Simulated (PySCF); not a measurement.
One formula, C5H7ClN2Si, several structures.

PySCF, CAM-B3LYP/def2-SVPD, density fitting, gas phase; each molecule at its own GFN2-xTB geometry, one conformer. Singlet excitations by full TDDFT with frozen cores and triplets by Tamm–Dancoff TDDFT. 

Torsions of the conformers computed, which needn't be the lowest (atom-mapped SMILES):
- `[SiH3:1][NH:2][c:3]1[cH:4][cH:5][c:6]([Cl:7])[n:8][cH:9]1`: Si1–N2–C3–C4 2°
- `[CH2:1]=[CH:2][c:3]1[cH:4][c:5]([Cl:6])[n:7]([SiH3:8])[n:9]1`: C1–C2–C3–C4 1°
- `[CH2:1]=[N:2][c:3]1[cH:4][cH:5][n:6]([SiH2:7][Cl:8])[cH:9]1`: C1–N2–C3–C4 -12°, C5–N6–Si7–Cl8 166°
- `[CH2:1]=[N:2][CH2:3][Si@H:4]([Cl:5])/[CH:6]=[CH:7]\[C:8]#[N:9]`: C1–N2–C3–Si4 -114°, N2–C3–Si4–Cl5 178°, C3–Si4–C6–C7 45°
- `[CH2:1]=[C:2]([Cl:3])[c:4]1[cH:5][n:6][cH:7][n:8]1[SiH3:9]`: C1–C2–C4–C5 -19°
- `[CH2:1]=[CH:2][Si@@H:3]([Cl:4])[n:5]1[cH:6][cH:7][cH:8][n:9]1`: C1–C2–Si3–Cl4 29°, C2–Si3–N5–C6 -144°
- `[CH2:1]=[CH:2][c:3]1[c:4]([Cl:5])[n:6][cH:7][n:8]1[SiH3:9]`: C1–C2–C3–C4 -3°
- `[N:1]#[C:2][CH2:3][CH2:4][Si@@H:5]([Cl:6])[CH2:7][C:8]#[N:9]`: C2–C3–C4–Si5 -59°, C3–C4–Si5–Cl6 -37°, C4–Si5–C7–C8 58°
- `[CH2:1]=[CH:2][c:3]1[n:4][cH:5][cH:6][n:7]1[SiH2:8][Cl:9]`: C1–C2–C3–N4 -3°, C6–N7–Si8–Cl9 1°
- `[CH2:1]=[N:2][CH2:3][Si@@H:4]([Cl:5])/[CH:6]=[CH:7]/[C:8]#[N:9]`: C1–N2–C3–Si4 -110°, N2–C3–Si4–Cl5 -174°, C3–Si4–C6–C7 24°
- `[N:1]#[C:2][CH:3]([C:4]#[N:5])[C@@H:6]([Cl:7])[CH2:8][SiH3:9]`: C2–C3–C6–Cl7 173°, C3–C6–C8–Si9 -174°
- `[CH2:1]=[CH:2][c:3]1[cH:4][n:5][c:6]([Cl:7])[n:8]1[SiH3:9]`: C1–C2–C3–C4 -1°

Reference: `[SiH3]Nc1ccc(Cl)nc1`, with HOMO energy -7.54 eV, LUMO energy 0.03 eV, lowest singlet excitation 4.57 eV, lowest triplet excitation 3.54 eV, mean polarisability 115.2 au and dipole moment 4.57 D.

Changes against it:

```tsv
molecule	Δ electronic energy (kcal/mol)	Δ HOMO energy (eV)	Δ LUMO energy (eV)	Δ lowest singlet excitation (eV)	Δ lowest triplet excitation (eV)	Δ mean polarisability (au)	Δ dipole moment (D)
C=NC[Si@H](Cl)/C=C\C#N	+21.4	-1.38	-1.26	+0.22	0.00	-9.4	-1.59
C=C(Cl)c1cncn1[SiH3]	+19.9	-0.16	-0.20	+0.30	-0.48	-4.9	-2.28
C=C[Si@@H](Cl)n1cccn1	-9.1	-1.11	+0.24	+1.81	+0.75	-9.3	-4.02
C=Cc1c(Cl)ncn1[SiH3]	+18.1	+0.06	-0.01	+0.37	-0.47	-2.9	+0.13
N#CCC[Si@@H](Cl)CC#N	-8.3	-2.76	+0.46	+3.06	+2.84	-16.1	+0.19
C=Cc1nccn1[SiH2]Cl	-17.3	+0.02	-0.06	+0.35	-0.43	-4.5	-2.04
C=NC[Si@@H](Cl)/C=C/C#N	+19.6	-1.78	-0.96	+0.36	+0.03	-2.9	+0.74
N#CC(C#N)[C@@H](Cl)C[SiH3]	+47.0	-3.22	+0.11	+2.63	+2.85	-12.8	-1.35
C=Cc1cnc(Cl)n1[SiH3]	+20.7	+0.13	0.00	+0.26	-0.55	-2.2	-1.08
```

Rows whose labels were lost:

```tsv
row	Δ electronic energy (kcal/mol)	Δ HOMO energy (eV)	Δ LUMO energy (eV)	Δ lowest singlet excitation (eV)	Δ lowest triplet excitation (eV)	Δ mean polarisability (au)	Δ dipole moment (D)
P	-7.5	+0.05	+0.30	-0.04	-0.13	-2.0	-2.05
Q	+30.6	-0.48	+0.34	+1.22	+0.04	-1.2	-3.68
R	+40.8	-0.64	-0.51	-0.88	-0.65	-5.7	-0.94
```

Q: Which row belongs to which of `C=Cc1cc(Cl)n([SiH3])n1`, `C=Nc1ccn([SiH2]Cl)c1` and `Cc1cnnc([SiH3])c1Cl`?

A: P = `C=Nc1ccn([SiH2]Cl)c1`, Q = `C=Cc1cc(Cl)n([SiH3])n1` and R = `Cc1cnnc([SiH3])c1Cl`. P and Q are told apart most clearly by the electronic energy (-7.5 against +30.6 kcal/mol); P and R are told apart most clearly by the electronic energy (-7.5 against +40.8 kcal/mol); Q and R are told apart most clearly by the lowest singlet excitation (+1.22 against -0.88 eV); P comes close to the labelled row of `C=Cc1nccn1[SiH2]Cl` in every column.

Q: Fit a straight line for the change of the lowest triplet excitation against that of the lowest singlet excitation over the labelled rows, and test it on P, Q and R.

A: Over the 9 labelled rows the slope is 1.17 eV/eV, the intercept -0.72 eV, r = 0.96 and the standard error 0.39 eV. P: predicted -0.76, computed -0.13 eV; Q: predicted +0.72, computed +0.04 eV; R: predicted -1.75, computed -0.65 eV. The mean miss is 0.8 eV, against 0.75 eV for guessing the labelled rows' mean: the line is of no use for them.

Cost: 13 timed runs behind this (TDDFT CAM-B3LYP/def2-SVPD; inputs of 16 atoms) took 64 s to 2.7 min of wall time each (median 2.2 min), on one thread of various Arm Neoverse and Intel Xeon processors. The hosts were shared with other jobs.
